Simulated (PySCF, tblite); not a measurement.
Isomers of C6H14OSi. All values are computed: GFN2-xTB (tblite) harmonic vibrations without scaling, gas phase. The method is semi-empirical: single wavenumbers can be off by several per cent or more. Modes of hydrogen on silicon can be 10 to 20 % off. One conformer each.

Electronic energies: PBE0/pcSseg-1 single points on the GFN2-xTB geometries (PySCF, gas phase).

```csv
SMILES,"electronic energy, lowest = 0 (kJ/mol)"
CCC(CC)C(=O)[SiH3],234.4
CCC[C@H]([SiH3])C(C)=O,184.8
C[C@H]1CO[Si](C)(C)C1,0.0
CC(C)C[C@@H]1CO[SiH2]1,171.6
CC/C=C\[SiH2]COC,303.1
```

Question: How do GFN2-xTB zero-point energies change the relative energies?

Answer: 
| SMILES | ZPE (kJ/mol) | of it from modes above 1550 cm⁻¹ | electronic (kJ/mol) | with ZPE, lowest = 0 (kJ/mol) | lowest mode (cm⁻¹) | rings |
| --- | --- | --- | --- | --- | --- | --- |
| C[C@H]1CO[Si](C)(C)C1 | 496.9 | 252.3 | 0.0 | 0.0 | 59 | 1 |
| CC(C)C[C@@H]1CO[SiH2]1 | 490.6 | 242.4 | 171.6 | 165.4 | 51 | 1 |
| CCC[C@H]([SiH3])C(C)=O | 475.8 | 248.9 | 184.8 | 163.7 | 57 | 0 |
| CCC(CC)C(=O)[SiH3] | 477.0 | 248.8 | 234.4 | 214.6 | 42 | 0 |
| CC/C=C\[SiH2]COC | 477.0 | 249.5 | 303.1 | 283.2 | 21 | 0 |

The zero-point energies span 21.1 kJ/mol, from `CCC[C@H]([SiH3])C(C)=O` to `C[C@H]1CO[Si](C)(C)C1`. The lowest isomer stays, but the order above it changes.

Question: And how do the electronic energies of GFN2-xTB itself compare?

Answer: `C[C@H]1CO[Si](C)(C)C1` 0.0; `CC(C)C[C@@H]1CO[SiH2]1` 17.2; `CCC[C@H]([SiH3])C(C)=O` 102.5; `CCC(CC)C(=O)[SiH3]` 140.7; `CC/C=C\[SiH2]COC` 234.4 kJ/mol, lowest = 0. Against the energies above, taken from the same isomer `C[C@H]1CO[Si](C)(C)C1`, the largest difference is 154.4 kJ/mol.

Question: What do entropy and thermal enthalpy add at 298.15 K and 1 bar (rigid rotor, harmonic oscillator, one conformer each)?

Answer: 
```csv
SMILES,point group,symmetry number,S (J/(mol K)),H − H(0) (kJ/mol),ZPE + H − H(0) − TS (kJ/mol)
C[C@H]1CO[Si](C)(C)C1,C1,1,426.9,31.51,401.1
CC(C)C[C@@H]1CO[SiH2]1,C1,1,410.2,29.19,397.5
CCC[C@H]([SiH3])C(C)=O,C1,1,444.9,33.20,376.3
CCC(CC)C(=O)[SiH3],C1,1,445.5,33.25,377.5
```

Not tabulated: `CC/C=C\[SiH2]COC` (lowest mode only 21 cm⁻¹).

Wall-clock times with 22 atoms in the input: PBE0/pcSseg-1 NMR shielding in PySCF (5 runs), 33 to 98 s each. They ran on one thread of Arm Neoverse N1 or Arm Neoverse V2. The hosts were shared with other jobs, which can slow a run.
